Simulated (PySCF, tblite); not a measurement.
Isomers of C6H11NOSi2, one GFN2-xTB conformer each. Single-point energies are computed at PBE0/pcSseg-1 (PySCF, gas phase, no added dispersion term), electronic only.

**Question.** Rank them by PBE0/pcSseg-1 energy, lowest first (kJ/mol).
A. `[N:1]#[C:2][CH2:3][C:4]1=[C:5]([CH2:6][CH2:7][OH:8])[SiH2:9][SiH2:10]1` with C2–C3–C4–C5 66°, C4–C5–C6–C7 149°, C5–C6–C7–O8 -177°, C6–C7–O8–H -56°
B. `[SiH3:1][NH:2][SiH2:3][O:4][c:5]1[cH:6][cH:7][cH:8][cH:9][cH:10]1` with Si1–N2–Si3–O4 -178°, N2–Si3–O4–C5 -177°, Si3–O4–C5–C6 -3°

**Answer.** B (0.0), A (349.0).

As drawn, the lower has an aromatic ring, an N–H bond and an Si–O bond, which the higher lacks; the higher has a four-membered ring, a C≡N group and an O–H bond, which the lower lacks. GFN2-xTB itself gives, in the same order: 0.0, 546.3. Both levels put the same isomer lowest.

**Question.** Which frontier levels, dipoles and rotational constants go with these structures?

**Answer.** 
```json
{"SMILES": "[SiH3]N[SiH2]Oc1ccccc1", "HOMO (eV, PBE0/pcSseg-1)": "-6.74", "LUMO (eV)": "-0.27", "dipole (D)": "0.24", "A, B, C (MHz)": "4239, 364.8, 338.5"}
{"SMILES": "N#CCC1=C(CCO)[SiH2][SiH2]1", "HOMO (eV, PBE0/pcSseg-1)": "-7.80", "LUMO (eV)": "-0.90", "dipole (D)": "2.88", "A, B, C (MHz)": "1004, 758.4, 475.3"}
```

**Question.** What happens when harmonic zero-point energies from GFN2-xTB frequencies are added?

**Answer.** 
| SMILES | ZPE (kJ/mol) | electronic (kJ/mol) | with ZPE (kJ/mol) |
| --- | --- | --- | --- |
| [SiH3]N[SiH2]Oc1ccccc1 | 389.4 | 0.0 | 0.0 |
| N#CCC1=C(CCO)[SiH2][SiH2]1 | 389.7 | 349.0 | 349.3 |

The zero-point energies span 0.3 kJ/mol. The order is unchanged.

Wall time of the runs with 21 atoms in the input: PBE0/pcSseg-1 NMR shielding in PySCF (2 runs), 65 s to 1.7 min each. They ran on one thread of Arm Neoverse N1 or Intel Xeon Platinum 8488C. The times give a sense of scale. The hosts were shared with other jobs.
